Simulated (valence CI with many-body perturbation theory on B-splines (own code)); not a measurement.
Values are calculated unless marked as measured or tabulated.
**Ts XXXVI: magnetic and hyperfine properties of the levels**

Method: configuration interaction combined with many-body perturbation theory (CI+MBPT): four valence electrons over a frozen Dirac-Fock core [Xe] 4f14 5d10, radial functions for each j: 7 s, 7 p, 7 d, 7 f, 4 g, 2 h, with the one-electron correlation potential Σ1, the two-electron term Σ2, the three-electron term Σ3, Breit, model QED; selected CI, second order for the rest, scaled by the run's own slope (own B-spline code, finite nucleus).

The last digits are not significant, and no measured levels were compared; by estimate large intervals hold to a few tenths of a per cent, small ones and those within an open d or f shell to about a per cent. The start configuration was taken from a lighter ion of the sequence.

A/g_I is the dipole constant over the nuclear g factor μ/I (μ in nuclear magnetons, uniformly magnetised nucleus), B/Q the quadrupole constant per barn. Both hold the static response of the core; the bare values leave it out. Large factors of s and p1/2 electrons are usually good to 5 to 10 %; those of open d and f shells near neutrality can be off by tens of per cent, and small factors of p3/2, d and f electrons come from cancelling terms and can be off by a factor of two or in sign, in half-filled shells by more. B is blank for J = 1/2, where it vanishes, and for nearly pure S terms. Energies count from the lowest level. Levels with J = 0 are left out.

Levels are named by their leading jj configuration (3d3/2^4 stands for four electrons in 3d with j = 3/2), which in mixed levels can hold well under half, so a name can repeat and another be missing. Letters in brackets count levels of one name in rising energy.

```tsv
Level	E (cm⁻¹)	g	A/g_I (MHz)	A/g_I bare	B/Q (MHz/b)	B/Q bare
(5f5/2^4) J=4	0.0	0.780	8840	7800	-7540	-5710
(5f5/2^4) J=2	22131	0.853	7660	7930	6390	4950
(5f5/2^3 5f7/2) J=5 [a]	79581	0.946	5720	6100	-5220	-4040
(5f5/2^3 5f7/2) J=4 [a]	92803	0.953	5530	6490	-7250	-5270
(5f5/2^3 5f7/2) J=1 [a]	97050	0.263	18700	14600	1520	1080
(5f5/2^3 5f7/2) J=6 [a]	101670	0.969	5260	6110	-40.3	-241
(5f5/2^3 5f7/2) J=3 [a]	104720	0.950	5680	6650	-6930	-5030
(5f5/2^3 5f7/2) J=2 [a]	105580	0.781	8910	8270	-3320	-2270
(5f5/2^3 5f7/2) J=7	105860	0.984	4930	6030	5560	3700
(5f5/2^3 5f7/2) J=3 [b]	108210	1.074	3470	4920	7970	5880
(5f5/2^3 5f7/2) J=8	108800	0.995	4750	6000	11400	7720
(5f5/2^3 5f7/2) J=2 [b]	115480	1.305	-1030	2830	-2770	-2520
(5f5/2^3 5f7/2) J=5 [b]	124670	1.051	3670	5250	1890	681
(5f5/2^3 5f7/2) J=4 [b]	136890	1.113	2520	4570	10900	7600
(5f5/2^3 5f7/2) J=1 [b]	146070	1.496	-4410	-627	2830	1970
(5f5/2^3 5f7/2) J=4 [c]	157250	1.088	3000	4920	2440	1490
(5f5/2^3 6s) J=4	160410	0.685	-305000	-291000	1090	913
(5f5/2^3 5f7/2) J=6 [b]	160730	1.050	3720	5420	11400	7720
(5f5/2^3 5f7/2) J=5 [c]	169680	1.111	2560	4980	17100	12300
(5f5/2^3 5f7/2) J=3 [c]	169920	1.145	1870	4090	1670	917
(5f5/2^3 5f7/2) J=2 [c]	170070	1.261	-156	2580	7750	5610
(5f5/2^2 5f7/2^2) J=6 [a]	173130	1.015	4470	5250	-2610	-2000
(5f5/2^3 6s) J=5	174420	0.952	304000	291000	766	662
(5f5/2^2 5f7/2^2) J=7 [a]	185340	1.049	3760	5140	1260	604
(5f5/2^2 5f7/2^2) J=8 [a]	191370	1.063	3500	5140	5890	3670
(5f5/2^2 5f7/2^2) J=4 [a]	191920	1.002	4630	5890	-7160	-5020
(5f5/2^2 5f7/2^2) J=5 [a]	193740	1.078	3310	4620	-2130	-1890
(5f5/2^3 6s) J=1	193830	0.439	-770000	-735000	-153	-139
(5f5/2^2 5f7/2^2) J=2 [a]	195280	0.974	5240	6020	1970	1220
(5f5/2^2 5f7/2^2) J=3 [a]	197180	0.960	5530	6120	-5420	-3940
(5f5/2^3 6s) J=2 [a]	199590	1.156	748000	715000	1010	725
(5f5/2^2 5f7/2^2) J=1 [a]	201800	1.013	4250	5690	-924	-772
(5f5/2^2 5f7/2^2) J=2 [b]	203160	1.306	-950	1930	538	367
(5f5/2^2 5f7/2^2) J=9	206930	1.034	4050	5360	16200	11500
(5f5/2^2 5f7/2^2) J=4 [b]	207810	1.205	939	3140	3040	1760
(5f5/2^2 5f7/2^2) J=8 [b]	209050	1.013	4450	5550	8390	6240
(5f5/2^2 5f7/2^2) J=5 [b]	212440	1.038	3960	5590	-2430	-1780
(5f5/2^2 5f7/2^2) J=2 [c]	212440	0.746	9380	9070	82.7	438
```

Time and hardware: the run behind this needed 3.9 min (wall time) on one thread of Intel Xeon at 2.3 GHz. The host was shared with other jobs, which can slow a run.
